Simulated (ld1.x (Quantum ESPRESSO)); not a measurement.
**PBE PAW dataset for silicon (Si), scalar-relativistic all-electron reference.**

```json
{
  "Element": "silicon",
  "Generator": "ld1.x (Quantum ESPRESSO) 7.5",
  "Type": "PAW",
  "Functional": "PBE",
  "Relativity": "scalar-relativistic",
  "Frozen core": "[Ne]",
  "Valence charge": "4",
  "Reference configuration": "3s2 3p2",
  "Partial waves": "3s (bound): rcut 1.40, rcutus 1.70 bohr; 3s channel at 3.95 Ry: rcut 1.40, rcutus 1.70 bohr; 3p (bound): rcut 1.55, rcutus 2.10 bohr; 3p channel at 1.8 Ry: rcut 1.55, rcutus 2.10 bohr; 3d channel at -0.2 Ry: rcut 1.35, rcutus 1.80 bohr; 3d channel at 1.75 Ry: rcut 1.35, rcutus 1.80 bohr",
  "Local potential": "all-electron potential smoothed inside 2.00 bohr (lloc = -2)",
  "Core correction": "Bessel-smoothed model core inside 1.15 bohr",
  "Augmentation charge": "GAUSS, radius 1.35 bohr"
}
```

All-electron outer shells of the reference configuration (PBE, scalar-relativistic, ld1.x):

| shell | level (eV) | outermost node (bohr) | outermost maximum (bohr) |
| --- | --- | --- | --- |
| 2s | -139.50 | 0.15 | 0.45 |
| 2p | -95.56 | – | 0.39 |
| 3s | -10.81 | 0.72 | 1.80 |
| 3p | -4.08 | 0.72 | 2.17 |

(1) Is a potential produced?

Results:

(1) No. ld1.x (Quantum ESPRESSO) 7.5 stopped with "new_paw_hamiltonian: negative rho": the spherical valence density built from the smooth waves and the augmentation charge turned negative at some radius.

Timing: the calculation behind this lasted 0.16 s of wall time on one thread (processor not recorded).
